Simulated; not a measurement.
`C#CC(=O)OC` + H₂Te → `C#C[TeH]` + `COC=O` at 400 K and 1 bar (substitution at a C–C bond).

Isolated molecules relaxed with PBE0-D4/def2-TZVP; ΔE leaves out vibrations. CCSD(T)/CBS is the MP2 limit (def2-TZVPP, def2-QZVPP) plus CCSD(T) − MP2 in def2-TZVPP, frozen cores. def2 core potentials past Kr. For Te outer-core shells are correlated without core-valence functions, which leaves a few kJ/mol of doubt a bond. Each species was taken in one conformer, which may not be the lowest.

| species | CCSD(T)/CBS energy (Eh) | H − E (kJ/mol) | S (J/(mol·K)) |
| --- | --- | --- | --- |
| `C#CC(=O)OC` | -304.88279 | 218.1 | 359.6 |
| H₂Te | -268.91024 | 45.0 | 239.1 |
| `C#C[TeH]` | -344.94570 | 85.7 | 307.5 |
| `COC=O` | -228.84804 | 185.2 | 304.9 |

H − E and S are ideal-gas, rigid-rotor, harmonic terms from PBE0-D4/def2-TZVP, for one conformer and one mirror image of each species. 1 Eh = 2625.50 kJ/mol, R = 8.31446 J/(mol·K).

Question: By hand: ΔE, ΔH, ΔS and ΔG.

Answer: ΔE = (-344.94570) + (-228.84804) − (-304.88279) − (-268.91024) = -0.00071 Eh = -1.9 kJ/mol. Δ(H − E) = 85.7 + 185.2 − 218.1 − 45.0 = 7.8, so ΔH = 5.9 kJ/mol. ΔS = 307.5 + 304.9 − 359.6 − 239.1 = 13.7 J/(mol·K). ΔG = 5.9 − 400 × (13.7)/1000 = 0.4 kJ/mol.

Question: By hand: the equilibrium constant, and the temperature at which ΔG would vanish if ΔH and ΔS stayed fixed.

Answer: log₁₀ K = −ΔG/(RT ln 10) = -0.1. ΔG = 0 at ΔH/ΔS = 431 K, though so small a ΔH makes that figure unsure.

TΔS isn't small against ΔH here. The sign of ΔG lies within the doubt. A doubt of 5 kJ/mol in ΔE shifts log₁₀ K by 0.7 here. Other conformers and mirror images would add mixing entropy, several J/(mol·K) or more a flexible species. These are equilibria of isolated gas molecules and say nothing of rates. Largest T1 diagnostic: 0.016 (customary marks: 0.02 for closed shells, 0.045 for open ones).

Wall-clock times of runs on species here (3 to 10 atoms): PBE0-D4/def2-TZVPP single point (4 runs), 0.25 to 1.7 s each; MP2/def2-QZVPP single point (3 runs), 8 to 12 s each; PBE0-D4/def2-TZVP relaxation (4 runs), 1.4 to 13 s each; PBE0-D4/def2-TZVP vibrational analysis (4 runs), 1.5 to 74 s each. They ran on 2 to 4 threads of Arm Neoverse V1 or Intel Xeon Platinum 8488C (where recorded). Some hosts were shared, so the times are rough. The program was a development build.
